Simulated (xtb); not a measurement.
xtb input:

```bash
xtb mol.xyz --gfn 2 --sp --chrg 0 --uhf 3
```
mol.xyz:
```
1

Ho     0.00000000     0.00000000     0.00000000
```

### Question
Predict the final energy.

### Answer
-0.78256 Eh (GFN2-xTB). The method keeps holmium's 4f electrons in the core and treats three valence electrons, so `--uhf 3` gives a 6s¹5d² configuration, with the two d electrons spread evenly over the five d orbitals. This is not the real atom's 4f¹¹6s² ground state.
